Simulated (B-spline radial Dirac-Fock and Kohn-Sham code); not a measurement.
**Form factor and incoherent scattering function of Am⁷⁹⁺**

System: Am⁷⁹⁺ in the configuration 1s2 2s2 2p6 3s2 3p4.

Level of theory: relativistic Hartree-Fock (Dirac-Fock) wave functions, averaged over the configuration; a radial atomic solver. f₀ is the Fourier transform of the spherical electron density, S the Waller-Hartree incoherent function, and s = sin θ/λ. The electron scattering factor follows from the Mott-Bethe formula f_e = 0.023934 Å⁻¹·(Z − f₀)/s².

```csv
s (Å⁻¹),f₀,S,f_e (Å)
0,16.000,0.000,–
0.09,15.991,0.011,233.457
0.11,15.987,0.016,156.289
0.13,15.982,0.022,111.907
0.16,15.972,0.034,73.885
0.19,15.961,0.048,52.402
0.23,15.942,0.070,35.769
0.28,15.915,0.103,24.143
0.34,15.874,0.151,16.382
0.42,15.809,0.229,10.745
0.51,15.720,0.335,7.295
0.62,15.589,0.490,4.944
0.75,15.404,0.705,3.387
0.91,15.137,1.012,2.308
1.11,14.745,1.451,1.559
1.35,14.205,2.039,1.061
1.64,13.476,2.798,0.725
1.99,12.531,3.731,0.498
2.41,11.376,4.801,0.345
2.93,10.026,5.979,0.237
3.56,8.629,7.163,0.163
4.32,7.348,8.293,0.112
5.25,6.266,9.380,0.077
```

f₀ starts at the number of electrons, 16, and has fallen to half at s ≈ 3.93 Å⁻¹. The sum of ⟨r²⟩ over the electrons is 0.1485 bohr². For an ion f_e diverges as s goes to zero, because of the net charge.

Values without a named source are computed, but for edge energies of neutral atoms, which are taken from tables.
